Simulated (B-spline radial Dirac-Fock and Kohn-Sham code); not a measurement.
## Core and valence levels of Bk³²⁺

System: Bk³²⁺ in the configuration [Kr] 4d10 4f14 5s2 5p3; nuclear rms radius 5.8153 fm (A = 247).

Model: Dirac-Fock energy differences between relaxed states, corrected for Breit and QED terms. Program: a radial atomic solver. Correlation energy is missing from these numbers. Energies are counted from the vacuum level. Subshells whose hole state is unreliable or did not converge are left out.

All terms are in eV, carry their sign (relaxation lowers the binding energy) and add up to the binding energy; ⟨r⟩ is the mean radius of the orbital in the initial state.

```
subshell  −ε (Koopmans)  relaxation    Gaunt  retardation      QED  binding energy  ⟨r⟩ (bohr)
       K       133534.5      -92.72  -640.82        62.31  -309.91        132553.3       0.013
      L1        26436.6      -49.34   -80.59         6.43   -53.16         26260.0       0.052
      L2        25549.9      -55.97  -134.88        12.25    -5.66         25365.6       0.042
      L3        20545.7      -48.41   -83.04        20.35    -7.29         20427.4       0.053
      M1         7574.8      -22.59   -16.85         1.43   -12.52          7524.3       0.135
      M2         7171.1      -24.79   -27.74         2.08    -1.72          7118.9       0.127
      M3         5987.6      -20.61   -16.71         4.29    -2.02          5952.5       0.146
      M4         5362.2      -24.21   -12.69         1.33     0.82          5327.5       0.126
      M5         5131.0      -23.03    -9.12         1.44     0.26          5100.5       0.132
      N1         2702.2       -5.68    -4.50         0.43    -3.45          2689.0       0.291
      N3         2188.9       -4.50    -4.13         1.15    -0.51          2180.9       0.324
      N4         1893.6       -4.90    -2.69         0.28     0.24          1886.5       0.317
      N5         1833.7       -4.48    -1.79         0.32     0.10          1827.9       0.328
      N6         1448.3       -5.40    -0.61         0.00     0.23          1442.5       0.309
      N7         1431.9       -5.16    -0.19         0.01     0.17          1426.7       0.313
      O1         1244.6       -0.64    -1.48         0.15    -1.08          1241.5       0.563
    O2,3         1097.4       -0.51    -1.63         0.32    -0.14          1095.4       0.626
```

For the deepest level, K (1s), the Breit terms make up -0.436 % of the binding energy, QED -0.234 % and orbital relaxation -0.070 %.

Spin-orbit splittings: 2p 4938.3 eV, 3p 1166.4 eV, 3d 226.9 eV, 4d 58.65 eV, 4f 15.75 eV.

Going to the tabulated ground configuration of the next ion removes an electron from O2,3 (5p), computed at 1095.4 eV. NIST lists 1080 ± 50 eV as the ionisation energy of this species (theoretical), -15.42 eV from the computed value, within the stated uncertainty.
